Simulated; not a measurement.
Results of a calculation; reference values are marked as such.
Correlation energies from several functionals, in hartree. Species: Po4+ [Hg]; Dy51+ [Ne] 3s2 3p3; Te4+ [Kr] 4d10 5s2; Hs2+ [Rn] 5f14 6d5 7s1; Gd3+ [Xe] 4f7. Code: a radial shooting solver on a logarithmic mesh with Libxc functionals. Model: non-relativistic Kohn-Sham, LDA (Slater exchange, Perdew-Wang correlation), spin-polarised, spherical densities, point nucleus. Every spin shell is full or empty, so the densities are truly spherical. Functionals are evaluated on that one density, not self-consistently.

functional	Po4+	Dy51+	Te4+	Hs2+	Gd3+
PW92	-8.5824	-1.8851	-4.7781	-11.559	-6.1720
LYP	-4.4369	-0.76761	-2.5133	-5.8894	-3.2253
P86	-5.6624	-1.0901	-2.9992	-7.8095	-3.9711
AM05	-8.0973	-1.7174	-4.4554	-10.971	-5.7849
OP (B88)	-4.3596	-0.73500	-2.4462	-5.8081	-3.1525
SCAN	-5.0671	-0.68562	-2.6407	-7.0493	-3.5461
B95	-6.3017	-1.0788	-3.2652	-8.7547	-4.3614
Tao-Mo	-4.9334	-0.61671	-2.5587	-6.8672	-3.4241

Cost: 5 timed runs behind this needed 0.17 to 0.48 s of wall time each (median 0.33 s), on one thread (processor not recorded).
